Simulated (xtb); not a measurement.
CN, charge -1, singlet, at a GFN2-xTB geometry (a state made from the parent by changing its charge), atoms displaced at random by about 0.05 Å a coordinate. Base run: GFN1-xTB (xtb 6.7.1).

Here is a job for xtb.
```
$ xtb mol.xyz --gfn 1 --chrg -1 --opt --json

# file mol.xyz
2

C      0.09374521    -0.13907428    -0.69334180
N     -0.05925767     0.00265622     0.53624334
```

The base run was repeated with changes; each row names its change, and settings that it needs were set with it.

```tsv
change	ΔE vs base (kJ/mol)	optimiser steps
base	0.00	4
alpb = hexane	___	4
opt level = loose	0.00	3
engine = lbfgs	0.00	-
opt level = vtight	0.00	5
opt level = lax	0.00	4
opt level = sloppy	0.00	3
opt level = crude	0.00	3
engine = inertial	0.00	-
opt level = extreme	0.00	5
```

Problem. Fill in the missing entries.

Solution. 
- alpb = hexane, ΔE vs base (kJ/mol): -163.1
